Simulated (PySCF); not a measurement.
A side-by-side comparison of computed properties.

First species: SnH2Me(OEt), C3H10OSn.
SMILES: `[H][Sn]([H])([CH3])[O]CC`

Second species: ZrBr2Cl2 (singlet state).
Bonds: Zr1–Br2, Zr1–Br3, Zr1–Cl4, Zr1–Cl5.

Levels: wB97X-D/def2-SVPD for HOMO energy, LUMO energy, HOMO–LUMO gap and static isotropic polarisability; TDDFT wB97X-D/def2-SVPD for lowest singlet excitation; TDA wB97X-D/def2-SVPD for lowest triplet excitation (Tamm–Dancoff); ΔSCF wB97X-D/def2-SVPD for vertical ionisation energy. Geometries: PBE0-D3(BJ)/def2-SVP. Each species is one conformer at its optimised geometry, gas phase (atoms past krypton carry core potentials, spin–orbit coupling is left out). Electronic properties by PySCF.

Values for the first species:

```
HOMO energy                              : -9.16 eV
LUMO energy                              : 1.52 eV
HOMO–LUMO gap                            : 10.68 eV
Lowest singlet excitation                : 6.07 eV
Lowest triplet excitation (Tamm–Dancoff) : 5.71 eV
Static isotropic polarisability          : 83.7 au
Vertical ionisation energy               : 9.34 eV
```

Task: Estimate the same properties for the second species, and the change in each.

Result: 
```
                                property     first     second  second less first
                             HOMO energy  -9.16 eV  -10.91 eV           -1.75 eV
                             LUMO energy   1.52 eV   -1.25 eV           -2.77 eV
                           HOMO–LUMO gap  10.68 eV    9.66 eV           -1.02 eV
               lowest singlet excitation   6.07 eV    5.11 eV           -0.96 eV
lowest triplet excitation (Tamm–Dancoff)   5.71 eV    4.81 eV           -0.90 eV
         static isotropic polarisability   83.7 au   111.4 au           +27.7 au
              vertical ionisation energy   9.34 eV   11.16 eV           +1.82 eV
```

On the first: The ΔSCF ionisation energy exceeds −ε(HOMO) by 0.18 eV with wB97X-D. The 10 singlets span 6.07 to 8.19 eV, and their oscillator strengths add up to 0.37. Atoms past krypton carry effective core potentials; spin–orbit coupling is left out.

On the second: No computed singlet falls in the visible range (750 to 380 nm, 1.65 to 3.26 eV); S1 lies 1.85 eV above its blue end. The polarisability is 16.51 Å³ as a volume (1 au = 0.148185 Å³). Atoms past krypton carry effective core potentials; spin–orbit coupling is left out.

Cost: of two timed runs behind this (TDDFT wB97X-D/def2-SVPD; inputs of 5 to 15 atoms), the shorter took 2.5 min of wall time and the longer 3.9 min, on one thread of AMD EPYC (where recorded). Some hosts were shared with other jobs.
